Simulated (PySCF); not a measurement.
Lowest empty level (eV) of eight compounds of closed-shell metals: PBE beside r2SCAN, computed with PySCF for isolated molecules in the bases named; differences from unrounded values. The eight are the first of their class met in an unordered collection, after screening for sound electronic states; none was chosen by its value. Each molecule has one DFT geometry for both levels.

```json
[
 {"molecule": "Al(Me)(OH)2(PH3) (CH8AlO2P), SMILES P.[OH][Al]([CH3])[OH] (of its parts, which are bonded in the computed structure), neutral, multiplicity 1", "basis": "def2-TZVP", "r2SCAN": "-0.63", "PBE": "-0.89", "difference": "-0.27"},
 {"molecule": "Ga(F)2(vinyl) (C2H3F2Ga), SMILES C=[CH][Ga]([F])[F]", "basis": "def2-TZVP", "r2SCAN": "-2.49", "PBE": "-2.67", "difference": "-0.18"},
 {"molecule": "Al(F)(OMe)(NH2) (CH₅AlFNO), SMILES C[O][Al]([NH2])[F]", "basis": "def2-TZVP", "r2SCAN": "-0.67", "PBE": "-1.17", "difference": "-0.51"},
 {"molecule": "Al(AsH2)(Me)2 (C₂H₈AlAs), SMILES [CH3][Al]([CH3])[AsH2]", "basis": "def2-TZVP", "r2SCAN": "-1.36", "PBE": "-1.64", "difference": "-0.28"},
 {"molecule": "Al(H)(NMe2)(SH) (C2H8AlNS), SMILES C[N](C)[AlH][SH]", "basis": "def2-TZVP", "r2SCAN": "-0.85", "PBE": "-1.16", "difference": "-0.30"},
 {"molecule": "Ga(OH)2(PH2) (GaH4O2P), SMILES [OH][Ga]([OH])[PH2]", "basis": "def2-TZVP", "r2SCAN": "-1.17", "PBE": "-1.50", "difference": "-0.34"},
 {"molecule": "Al(All)(H)(Me) (C4H9Al), SMILES C=C[CH2][AlH][CH3]", "basis": "def2-TZVP", "r2SCAN": "-1.19", "PBE": "-1.39", "difference": "-0.20"},
 {"molecule": "AlBrClH2N, SMILES [NH2][Al]([Cl])[Br]", "basis": "def2-TZVP", "r2SCAN": "-1.12", "PBE": "-1.58", "difference": "-0.45"}
]
```

PBE lies below r2SCAN in 8 and above it in 0 of the eight; the mean signed difference is -0.32 and the largest -0.51 eV.
